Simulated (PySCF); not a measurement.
PySCF was given this input:
```python
from pyscf import gto, scf, dft

mol = gto.Mole()
mol.atom = '''
    Si    0.002057    0.000655    0.056047
    H    -0.612160    1.275979   -0.254387
    H     1.398465   -0.120902   -0.311854
    H    -0.815104   -1.164248   -0.218419
'''
mol.basis = 'sto-3g'
mol.charge = 0
mol.spin = 1
mol.verbose = 4
mol.build()

mf = dft.UKS(mol)
mf.xc = 'b3lyp'
mf.kernel()
```

Task: Predict the HOMO energy from B3LYP/STO-3G (PySCF).

Result: -2.44 eV

Task: Estimate the total energy that B3LYP/STO-3G returns for this input.

Result: -287.8482 Eh

Task: Give the Mulliken (on the basis functions themselves) charges in atom order at the level B3LYP/STO-3G.

Result: Si1 0.38, H2 -0.13, H3 -0.13, H4 -0.13

Task: Give the <S^2> at the level B3LYP/STO-3G.

Result: 0.751

These values belong to the state on which the SCF converged, which isn't shown to be the lowest.
